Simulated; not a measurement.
All-electron atom: In3+ in [Kr] 4d10 (the NIST ground configuration).

All-electron calculation, non-relativistic Kohn-Sham, PBE, spin-unpolarised, spherical densities, point nucleus; relativity is left out, which matters for an element this heavy. Program: a radial shooting solver on a logarithmic mesh with Libxc functionals.

Energy parts (hartree):
total: -5740.21729
kinetic: 5737.96347
electron-nucleus: -13607.58481
Hartree: 2284.36758
exchange-correlation: -154.96352

Orbitals (lengths in bohr, moments of r in powers of bohr; <r^-3> diverges for s and p1/2; r(90%) holds 90 % of the orbital's charge):
1s: occ. 2; eigenvalue (hartree) -985.8573; r(90%) 0.0552; <r^2> 0.001290
2s: occ. 2; eigenvalue (hartree) -145.2757; r(90%) 0.207; <r^2> 0.02119
2p: occ. 6; eigenvalue (hartree) -135.7422; r(90%) 0.186; <r^2> 0.01598; <r^-3> 3800
3s: occ. 2; eigenvalue (hartree) -28.32915; r(90%) 0.531; <r^2> 0.1493
3p: occ. 6; eigenvalue (hartree) -24.42694; r(90%) 0.529; <r^2> 0.1443; <r^-3> 684.1
3d: occ. 10; eigenvalue (hartree) -17.19798; r(90%) 0.511; <r^2> 0.1248; <r^-3> 108.3
4s: occ. 2; eigenvalue (hartree) -5.13858; r(90%) 1.27; <r^2> 0.8727
4p: occ. 6; eigenvalue (hartree) -3.86489; r(90%) 1.37; <r^2> 0.9961; <r^-3> 119.2
4d: occ. 10; eigenvalue (hartree) -1.78125; r(90%) 1.77; <r^2> 1.544; <r^-3> 12.66
5s: occ. 0; eigenvalue (hartree) -1.16485; r(90%) 3.30; <r^2> 5.911
5p: occ. 0; eigenvalue (hartree) -0.89299; r(90%) 3.80; <r^2> 7.798; <r^-3> 13.33

The highest occupied level is 4d at -48.470 eV. For comparison, the ionisation energy in NIST's Atomic Spectra Database is 55.45 eV (measured). In exact Kohn-Sham theory the highest level is minus the ionisation energy, but local and semilocal functionals leave it too shallow, through self-interaction and a potential that decays too fast; potentials with the right tail come closer. The density falls to 0.001 e/bohr^3 at r = 2.96 bohr. Summed over all electrons, <r^2> = 25.71 bohr^2, which gives a Langevin (diamagnetic) susceptibility term of -20.4 x 10^-6 cm^3/mol. The electron density at the nucleus is 8.27e+04 e/bohr^3. Virial ratio -V/T = 2.00039.

Timing: the run behind this took 0.09 s on one thread (processor not recorded).
